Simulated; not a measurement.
A geometry optimisation was started from the structure below. CH7OSi2 (charge +1), drawn as O[SiH+]C[SiH3].

```xyz
11

C     -0.2759    -0.8273     0.5243
Si     1.4639    -0.1538     0.4637
O      2.2145     0.1469    -1.0495
Si    -1.4357     0.3628    -0.3264
H     -0.3102    -1.8088     0.0086
H     -0.5867    -0.9534     1.5816
H      2.1858     0.1295     1.7126
H      1.9684     1.0812    -1.2661
H     -1.0252     0.5317    -1.7284
H     -1.3949     1.6638     0.3580
H     -2.8041    -0.1726    -0.2783
```
Charge +1, spin multiplicity 1.

Calculation: B3LYP (VWN5)-D3(BJ)/def2-TZVP, restricted as run.

After 22 energy evaluations the energy has fallen by 20.7 kcal/mol and the intended bonds are there. The end point (C1): minimum.

Final geometry:
```xyz
11

C     -0.2312    -0.7998     0.3403
Si     1.3599     0.0081     0.3755
O      2.2247     0.0152    -0.9520
Si    -1.6761     0.3964    -0.2117
H     -0.2290    -1.6443    -0.3538
H     -0.4800    -1.1422     1.3501
H      1.8842     0.7583     1.5244
H      3.0787     0.4426    -1.1000
H     -1.4642     0.6810    -1.6413
H     -1.5490     1.6244     0.5995
H     -2.9181    -0.3398     0.0690
```

Bonds are judged by distance (1.2 times the sum of covalent radii, 1.32 for bridging hydrogen, 1.5 where pieces are held stiffly; atoms across a flat four-ring of two O, N, S or halogen bridges, and doubly bridged s-block atoms, are not joined).
